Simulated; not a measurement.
Consider the redistribution: `B[SiH2]OC` + `[NH2][AlH][Br]` → `B[SiH2]Br` + `C[O][AlH][NH2]`.

Isolated molecules relaxed with PBE0-D4/def2-TZVP; ΔE leaves out vibrations. CCSD(T)/CBS adds triple-zeta CCSD(T) − MP2 to the extrapolated MP2 energy (def2 sets, frozen cores). This one scheme is used for every species. DFT in def2-TZVPP. B3LYP here is the variant with VWN-RPA as its local correlation; programs differ in this. HSE06 is defined as in plane-wave codes. For Br outer-core shells are correlated without core-valence functions, which leaves a few kJ/mol of doubt a bond. Scalar relativity is left out up to krypton. Each species was taken in one conformer, which may not be the lowest.

Task: Is it downhill or uphill in electronic energy at CCSD(T)/CBS, and by how much? (Best estimate.)

Result: The calculation gave: Uphill: ΔE = +29.5 kJ/mol.

Task: What do these levels give: B3LYP-D4, r2SCAN0-D4, HSE06-D4, BHLYP-D4, ωB97M-V, B2PLYP, B3LYP, HSE06, CCSD/def2-SVP, HF/def2-QZVPP, MP2/def2-QZVPP, SCS-MP2/def2-QZVPP? (Best estimate.)

Result: The calculation gave: B3LYP-D4 27.6, r2SCAN0-D4 30.0, HSE06-D4 27.8, BHLYP-D4 31.2, ωB97M-V 29.5, B2PLYP 28.5, B3LYP 27.1, HSE06 27.5, CCSD/def2-SVP 26.8, HF/def2-QZVPP 36.5, MP2/def2-QZVPP 28.7, SCS-MP2/def2-QZVPP 29.3 kJ/mol.

Largest T1 diagnostic among the species: 0.011.

In def2-TZVPP, CCSD(T) changes the Hartree–Fock value by −6.4 kJ/mol (the triples alone add −0.4 kJ/mol) and MP2 changes it by −7.5 kJ/mol. Leaving LDA and LC-ωPBE aside and taking each functional with its dispersion term where it has one, the values, not all of them listed here, spread over 6.3 kJ/mol, from PBE-D4 to BHLYP-D4. From BLYP to BHLYP (50 % exact exchange), in def2-TZVPP and without D4, ΔE moves by +6.7 kJ/mol.

Wall times of runs on species here (6 to 11 atoms): PBE-D4/def2-TZVPP single point (4 runs), 2.2 to 7 s each; PBE0-D4/def2-TZVPP single point (4 runs), 2.9 to 5.5 s each; B3LYP-D4/def2-TZVPP single point (4 runs), 3.8 to 7.5 s each; wB97M-V/def2-TZVPP single point (4 runs), 11 to 20 s each; PBE0-D4/def2-TZVP relaxation (4 runs), 18 to 83 s each; PBE0-D4/def2-TZVP vibrational analysis (3 runs), 80 s to 2.2 min each. They ran on 2 threads of Arm Neoverse V2 (where recorded). Some hosts were shared with other jobs. The program was a development build.
